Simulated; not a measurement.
# What each rung costs, and what it gives

Saddle point of C3H11Ga, closed shell (C₃H₉Ga ([CH3][Ga]([CH3])[CH3]) + H₂ → C₂H₇Ga ([CH3][GaH][CH3]) + CH₄; bonds formed: Ga1–H6, C2–H5; bonds broken: Ga1–C2, H5–H6), PBE0-D4/def2-TZVP structure:

Ga1  (0.057, -0.381, 0.193)
C2  (-0.134, 1.792, -0.186)
C3  (-1.750, -1.144, 0.162)
C4  (1.806, -0.944, -0.492)
H5  (0.139, 1.050, 1.086)
H6  (0.315, 0.302, 1.818)
H7  (-0.998, 2.329, 0.210)
H8  (-0.326, 1.616, -1.250)
H9  (0.756, 2.421, -0.121)
H10  (-2.120, -1.217, -0.864)
H11  (-1.759, -2.146, 0.595)
H12  (-2.437, -0.517, 0.731)
H13  (1.810, -0.946, -1.584)
H14  (2.586, -0.262, -0.148)
H15  (2.056, -1.951, -0.152)
(Å)

Barriers are electronic and count from the start structure reached by relaxing down the imaginary mode.

Basis: as named in each row; cores frozen in the correlated methods. Filled d shells of the heavier atoms are correlated. The def2 sets are not built for correlating such inner shells, so the correlated values are less sure here. B3LYP uses VWN-RPA correlation. Extrapolation: Hartree–Fock as exp(−7.88 √X), correlation as X^−2.97.

Times are rough, for one single point on 8 threads of a shared host (Intel Xeon).

The estimate by CCSD(T) at an estimated basis limit (MP2 extrapolated from triple and quadruple zeta, plus CCSD(T) − MP2 in triple zeta) is 138.0 kJ/mol.

```json
{"method": "HF", "basis": "STO-3G", "time (s)": "under 1", "barrier (kJ/mol)": "271.1", "method less estimate": "133.1"}
{"method": "PBE-D4", "basis": "STO-3G", "time (s)": "2", "barrier (kJ/mol)": "132.1", "method less estimate": "-5.9"}
{"method": "SPW92", "basis": "def2-SVP", "time (s)": "2", "barrier (kJ/mol)": "70.2", "method less estimate": "-67.8"}
{"method": "B3LYP-D4", "basis": "6-31G", "time (s)": "2", "barrier (kJ/mol)": "154.4", "method less estimate": "16.4"}
{"method": "PBE-D4", "basis": "def2-SVP", "time (s)": "2", "barrier (kJ/mol)": "101.5", "method less estimate": "-36.5"}
{"method": "PBE0-D4", "basis": "def2-SVP", "time (s)": "2", "barrier (kJ/mol)": "114.0", "method less estimate": "-23.9"}
{"method": "SPW92", "basis": "def2-TZVPP", "time (s)": "4", "barrier (kJ/mol)": "78.0", "method less estimate": "-60.0"}
{"method": "wB97M-V", "basis": "def2-SVP", "time (s)": "6", "barrier (kJ/mol)": "127.6", "method less estimate": "-10.4"}
{"method": "BLYP-D4", "basis": "def2-TZVPP", "time (s)": "6", "barrier (kJ/mol)": "128.5", "method less estimate": "-9.4"}
{"method": "PBE-D4", "basis": "def2-TZVPP", "time (s)": "6", "barrier (kJ/mol)": "110.4", "method less estimate": "-27.5"}
{"method": "PBE0-D4", "basis": "def2-TZVPP", "time (s)": "6", "barrier (kJ/mol)": "120.9", "method less estimate": "-17.1"}
{"method": "r2SCAN-D4", "basis": "def2-TZVPP", "time (s)": "8", "barrier (kJ/mol)": "116.3", "method less estimate": "-21.7"}
{"method": "BHLYP-D4", "basis": "def2-TZVPP", "time (s)": "8", "barrier (kJ/mol)": "148.3", "method less estimate": "10.4"}
{"method": "B3LYP-D4", "basis": "def2-TZVPP", "time (s)": "8", "barrier (kJ/mol)": "134.8", "method less estimate": "-3.2"}
{"method": "r2SCAN0-D4", "basis": "def2-TZVPP", "time (s)": "10", "barrier (kJ/mol)": "125.3", "method less estimate": "-12.6"}
{"method": "CAM-B3LYP-D4", "basis": "def2-TZVPP", "time (s)": "10", "barrier (kJ/mol)": "137.2", "method less estimate": "-0.8"}
{"method": "RPA on PBE", "basis": "def2-TZVPP", "time (s)": "10", "barrier (kJ/mol)": "139.0", "method less estimate": "1.0"}
{"method": "CCSD(T)", "basis": "def2-SVP", "time (s)": "12", "barrier (kJ/mol)": "141.4", "method less estimate": "3.5"}
{"method": "B2PLYP", "basis": "def2-TZVPP", "time (s)": "12", "barrier (kJ/mol)": "139.4", "method less estimate": "1.4"}
{"method": "wB97X-V", "basis": "def2-TZVPP", "time (s)": "13", "barrier (kJ/mol)": "140.0", "method less estimate": "2.1"}
{"method": "wB97M-V", "basis": "def2-TZVPP", "time (s)": "13", "barrier (kJ/mol)": "138.6", "method less estimate": "0.6"}
{"method": "PBE-QIDH", "basis": "def2-TZVPP", "time (s)": "13", "barrier (kJ/mol)": "132.0", "method less estimate": "-6.0"}
{"method": "B97M-V", "basis": "def2-TZVPP", "time (s)": "15", "barrier (kJ/mol)": "118.6", "method less estimate": "-19.3"}
{"method": "MP2", "basis": "def2-QZVPP", "time (s)": "50", "barrier (kJ/mol)": "138.8", "method less estimate": "0.8"}
{"method": "CCSD(T)", "basis": "def2-TZVPP", "time (s)": "270", "barrier (kJ/mol)": "139.2", "method less estimate": "1.2"}
```

All methods are single points on the PBE0-D4 structures.

The T1 diagnostic stays at or below 0.012.

Labels in which every atom is bracketed show which atoms are joined, not bond orders.
